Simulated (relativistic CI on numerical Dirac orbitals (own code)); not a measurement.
Lv⁵⁶⁺: sensitivity of the levels to the model

Base calculation: Dirac-Coulomb-Breit CI, orbitals from a KLI potential per configuration, model QED, unscaled Slater integrals.

Configurations in the expansion (outside the closed core [Ar] 3d10 4s2): 4p⁶4d¹⁰4f¹⁴, 4p⁶4d¹⁰4f¹³5s, 4p⁶4d¹⁰4f¹²5s², 4p⁶4d¹⁰4f¹³5p, 4p⁶4d¹⁰4f¹²5s5p, 4p⁶4d⁹4f¹⁴5s, 4p⁶4d⁹4f¹³5s², 4p⁶4d¹⁰4f¹³5d, 4p⁶4d¹⁰4f¹²5s5d, 4p⁶4d¹⁰4f¹²5p², 4p⁶4d⁹4f¹³5s5p, 4p⁶4d⁹4f¹⁴5p, 4p⁶4d¹⁰4f¹³5f, 4p⁶4d¹⁰4f¹²5p5d, 4p⁶4d⁸4f¹⁴5s², 4p⁶4d¹⁰4f¹³6s, 4p⁶4d¹⁰4f¹³5g, 4p⁶4d⁹4f¹³5s5d, 4p⁶4d⁹4f¹³5p², 4p⁵4d¹⁰4f¹³5s², 4p⁶4d¹⁰4f¹²5d², 4p⁶4d⁹4f¹⁴5d, 4p⁶4d¹⁰4f¹³6p, 4p⁶4d⁸4f¹⁴5s5p, 4p⁵4d¹⁰4f¹⁴5s, 4p⁶4d⁹4f¹³5p5d, 4p⁶4d¹⁰4f¹³6d, 4p⁵4d¹⁰4f¹³5s5p, 4p⁶4d⁹4f¹⁴5f, 4p⁶4d⁸4f¹⁴5s5d, 4p⁶4d¹⁰4f¹³6f, 4p⁶4d⁸4f¹⁴5p², 4p⁵4d⁹4f¹⁴5s², 4p⁶4d⁹4f¹³5d², 4p⁶4d⁹4f¹⁴6s, 4p⁶4d¹⁰4f¹³7s. Levels of other configurations are missing.

The lowest level and the first level of each name with at least 55 % of one term (blank where a level has no safe partner in the second run):

| Level | Base (eV) | Shift (eV) |
| --- | --- | --- |
| 4p⁶4d¹⁰4f¹⁴ ¹S0 | 0.000 | 0.000 |
| 4p⁶4d¹⁰4f¹³5s ³F°4 | 440.011 | -0.919 |
| 4p⁶4d¹⁰4f¹³5s ³F°2 | 486.208 | -0.918 |
| 4p⁶4d¹⁰4f¹³5p ³D3 | 562.954 | -1.007 |
| 4p⁶4d¹⁰4f¹³5p ³G3 | 609.242 | -0.993 |
| 4p⁶4d¹⁰4f¹²5s² ³H6 | 893.311 | -0.524 |
| 4p⁶4d¹⁰4f¹²5s² ³F4 | 895.460 | -0.543 |
| 4p⁶4d¹⁰4f¹³5p ³G5 | 925.325 | -0.957 |
| 4p⁶4d¹⁰4f¹³5p ³F4 | 930.230 | -0.952 |
| 4p⁶4d¹⁰4f¹²5s² ³H5 | 938.450 | -0.327 |
| 4p⁶4d¹⁰4f¹²5s² ³F3 | 942.167 | -0.349 |
| 4p⁶4d¹⁰4f¹²5s² ³P2 | 949.907 | -0.386 |
| 4p⁶4d¹⁰4f¹²5s² ¹I6 | 951.273 | -0.391 |
| 4p⁶4d¹⁰4f¹²5s² ³P1 | 955.171 | -0.418 |

At this charge energies of transitions that change n are usually good to better than 1 %, and those within a shell (Δn = 0) to a few per cent.

One thing was changed in a second run, which moved the levels as shown. Which?
A. one mean potential for all configurations
B. configuration mixing switched off
C. Breit term removed
D. QED terms removed
E. P86 correlation estimate

A. One mean potential for all configurations. One potential for all configurations removes the relaxation of the orbitals, which moves whole configurations and changes the integrals a little.

LS names give the leading component of a level, which can be under half, so a name can repeat, a term be missing and a line seem to break the LS rules.

Timing: of two timed runs behind this, the shorter took 6.4 s of wall time and the longer 8.2 s, on one thread (processor not recorded).
